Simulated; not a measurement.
`[AlH2]/[N]=C\S`. Total charge 0; spin multiplicity 1.

```xyz
8

Al   -1.776    0.603   -0.696
N    -0.191    0.280   -0.030
C     0.921   -0.023    0.421
S     1.569   -1.673    0.380
H    -3.013    0.496    0.279
H    -1.857    1.010   -2.220
H     1.611    0.694    0.888
H     2.737   -1.388    0.978
```

(1) What are the harmonic wavenumbers in cm⁻¹ at PBE0-D4/def2-TZVP (finite differences of forces, unscaled)? (An estimate is asked.)

(2) Is this a minimum?

(3) Give the ideal-gas thermochemistry at 298.15 K and 1 bar (rigid rotor, harmonic oscillator; point group Cs, symmetry number 1).

Results:

(1) Computed: 75, 153, 230, 356, 376, 551, 588, 641, 745, 797, 899, 972, 1340, 1832, 1946, 1952, 2707, 3016.

(2) Yes, all 18 modes are real.

(3) Zero-point energy 114.7 kJ/mol; H(298) − E = 133.5 kJ/mol; entropy 327.7 J/(mol·K), of which translation 164.9, rotation 109.1, vibration 53.8; G(298) − E = 35.9 kJ/mol. Modes under 100 cm⁻¹ are hindered rotations or soft bends, so the harmonic entropy is rough.

Wall times of runs on this molecule (8 atoms): PBE0-D4/def2-TZVP relaxation, 24 s; PBE0-D4/def2-TZVP vibrational analysis, 1.8 min. They ran on 2 threads of Arm Neoverse V1. The hosts were shared, and the program was a development build.
